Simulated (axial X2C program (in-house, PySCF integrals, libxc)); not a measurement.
## Photoelectron levels of RgF by EOM-IP-CCSD

Computed with an in-house all-electron X2C program for linear molecules (integrals from PySCF): two-component X2C with atomic mean-field Coulomb and Gaunt terms, Gaussian nuclei, basis Rg dyall-cv3z, F dyall-av3z with contracted cores.

R = 1.748 Å (0.920 times 1.900 Å, the PBE0 minimum at charge 0 for the lowest determinant).

Vertical ionisation energies of RgF to the states of RgF⁺:

```csv
Ω of RgF⁺,vertical IE (eV),above lowest (cm⁻¹),ionised spinor,one-hole weight
3/2,10.892,0,"62% Rg dπ, 17% F pπ, 13% Rg dδ",0.95
5/2,11.547,5281,99% Rg dδ,0.95
```

This point took 32 s on 1 thread of Arm Neoverse N1 (shared host).

Reference electrons by ω block (each with its −ω partner): 1/2: 32, 3/2: 18, 5/2: 8, 7/2: 2. 18 electrons of RgF correlated (inner shells frozen), 90 natural virtual spinors (a truncated set); levels can be off by some tenths of an eV. Roots sought by Ω: (1/2: 4, 3/2: 3, 5/2: 1); rows need 60 % one-particle weight and stop where some Ω has no more roots. Missing are any skipped roots, higher Ω and states of a further excitation; these come out far too high here and may in truth be low or lowest. T1 of the reference 0.019 (Lee–Taylor). Some roots did not converge and are left out. Number of frozen shells: Rg 6 s, 5 p, 3 d, 2 f; F 1 s.
